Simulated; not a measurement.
System: AlOClH4, charge 0, singlet. AlOClH4 (SMILES O.[AlH2][Cl]).
B3LYP-D3(BJ)/def2-TZVP minimum from the program:
```
Al
H 1 1.5730
H 1 1.5820 2 122.71
O 1 2.0112 2 104.52 3 -109.93
H 4 0.9669 1 113.78 2 130.05
H 4 0.9707 5 107.87 1 -118.75
Cl 1 2.1634 2 114.84 3 149.74
```
Charge 0, spin multiplicity 1.

Wanted: atomisation energy (electronic, to ground-state atoms), in kcal/mol. Radicals and triplets start from unrestricted determinants; spin-orbit coupling is neglected. CBS(X,Y): correlation extrapolated as X^-3, Hartree-Fock from the larger set. A bracket is a step between two methods taken in the basis named. Functionals run without relativity, which enters their misses. Double hybrids freeze cores in their MP2 part. 'core' is core correlation in cc-pwCVTZ (1s frozen past Ne), 'X2C' scalar relativity in cc-pVTZ-DK, both at CCSD(T). Where a partner has so few electrons that a lower coupled-cluster level is exact, that level stands in.

CCSD(T)/CBS(cc-pV(T+d)Z,cc-pV(Q+d)Z) + [CCSDT(Q) - CCSD(T)]/cc-pV(D+d)Z + core + X2C gives 505.4 kcal/mol.

Task: What does PBE/def2-TZVPD give here, and how do the other levels compare?

Result: PBE gives 493.7 kcal/mol, 11.7 kcal/mol below it. Differences of the others: r2SCAN/def2-TZVPD -5.4; B3LYP/def2-TZVPD -14.1; PBE0/def2-TZVPD -16.9; wB97M-V/def2-TZVPD -3.6; B2PLYP/def2-TZVPD -14.7; CCSD(T)/CBS(cc-pV(T+d)Z,cc-pV(Q+d)Z) + core + X2C -0.4 kcal/mol. Nearer than PBE: r2SCAN/def2-TZVPD, wB97M-V/def2-TZVPD, CCSD(T)/CBS(cc-pV(T+d)Z,cc-pV(Q+d)Z) + core + X2C.
